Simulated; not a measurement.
A set of 12 reactions (ligand exchange), with CCSD(T)/CBS values in kJ/mol:

```
                                                                            reaction      ΔE
`O[Si](O)(O)[O][AlH2]` + `N[SiH2][SiH3]` → `[AlH2][NH][SiH2][SiH3]` + `O[Si](O)(O)O`    52.2
                               `BOCO` + `O[SiH2]S[SiH3]` → `BO[SiH2]S[SiH3]` + `OCO`     4.2
                      `[SiH3][N]([SiH3])[GeH]` + HBr → `[GeH][Br]` + `[SiH3]N[SiH3]`   -43.9
                         `O[SiH2][SiH2]CF` + `OC(O)F` → `O[SiH2]OC(O)F` + `FC[SiH3]`  -124.8
                  `Cl[SiH2][SnH3]` + `[NH2][AlH2]` → `[AlH2][NH][SiH2]Cl` + `[SnH4]`   -45.0
                             `[CH3][Mg][F]` + `O[SiH3]` → `[CH3][Mg][O][SiH3]` + H–F    16.3
                                  `B[Si](O)(O)F` + `CBNC` → `BN(C)BC` + `O[SiH](O)F`  -133.9
                                         `B[Si](O)(O)F` + NH₃ → `N[Si](O)(O)F` + BH₃   -96.7
   `[SiH3]OB(O[SiH3])O[SiH3]` + `O[SiH2]S` → `[SiH3]O[SiH2]S` + `OB(O[SiH3])O[SiH3]`    -0.3
                  `[F][GeH2][CH2]Cl` + `[NH2][GeH3]` → `[F][GeH2][NH][GeH3]` + `CCl`   -54.1
                        `[SiH3][SiH3]` + `C[O][Mg][OH]` → `C[O][Mg][O][SiH3]` + SiH₄  -123.8
                  `[F][In]([F])[F]` + `CC(C)(C)N` → `CC(C)(C)[NH][In]([F])[F]` + H–F     7.2
```

Computed with an electronic-structure code on PBE0-D4/def2-TZVP structures; ΔE is electronic, products minus reactants. CCSD(T)/CBS is the MP2 limit (def2-TZVPP, def2-QZVPP) plus CCSD(T) − MP2 in def2-TZVPP, frozen cores. This one scheme is used for every species. DFT in def2-TZVPP. def2 core potentials past Kr. For Br, Ge, In, Mg, Sn outer-core shells are correlated without core-valence functions, which leaves a few kJ/mol of doubt a bond. Scalar relativity is left out up to krypton. Each species was taken in one conformer, which may not be the lowest.

(1) Give the mean, mean absolute and largest difference (level minus CCSD(T)/CBS, kJ/mol) for: r2SCAN-D4, ωB97M-V, B2PLYP, PBE, PBE0, HF/def2-TZVPP, MP2/def2-TZVPP, SCS-MP2/def2-TZVPP, CCSD/def2-TZVPP, CCSD(T)/def2-TZVPP, HF/def2-QZVPP, SCS-MP2/def2-QZVPP, MP2/CBS(def2), CCSD/CBS(def2). (An estimate is asked.)

The largest T1 diagnostic in the set is 0.018, for `[F][In]([F])[F]` (customary mark 0.02).

CCSD(T)/CBS is a level of theory with its own doubt, and the functionals carry their triple-zeta basis error, so these figures describe this set and don't rank the functionals.

Results:

(1) Computed: 
```tsv
level	mean	mean absolute	largest
r2SCAN-D4	3.2	5.2	15.9
ωB97M-V	0.6	4.7	15.1
B2PLYP	1.0	5.0	17.1
PBE	10.8	14.4	28.5
PBE0	6.7	10.3	20.1
HF/def2-TZVPP	-4.4	15.5	42.9
MP2/def2-TZVPP	-3.1	5.1	-9.1
SCS-MP2/def2-TZVPP	-2.8	5.4	-11.8
CCSD/def2-TZVPP	-0.4	2.8	-8.4
CCSD(T)/def2-TZVPP	0.0	2.0	-7.8
HF/def2-QZVPP	-4.6	16.5	46.0
SCS-MP2/def2-QZVPP	-2.8	4.9	-12.3
MP2/CBS(def2)	-3.1	3.6	-9.3
CCSD/CBS(def2)	-0.4	2.0	-5.5
```

Wall times of runs on species here (2 to 18 atoms): PBE0-D4/def2-TZVPP single point (46 runs), 0.15 to 7.5 s each on 2 to 4 threads, plus one NVIDIA H100 GPU for 3 of the runs; wB97M-V/def2-TZVPP single point (46 runs), 0.55 to 25 s each on 2 to 4 threads, plus one NVIDIA H100 GPU for 3 of the runs; CCSD(T)/def2-TZVPP single point (46 runs), 0.25 s to 10 min each on 2 to 4 threads, plus one NVIDIA H100 GPU for 9 of the runs; PBE0-D4/def2-TZVP vibrational analysis (35 runs), 1.2 s to 6 min each on 2 to 4 threads, plus one NVIDIA H100 GPU for 2 of the runs. They ran on various AMD EPYC, Arm Neoverse and Intel Xeon processors (where recorded). Some hosts and some GPUs were shared, and the program was a development build.
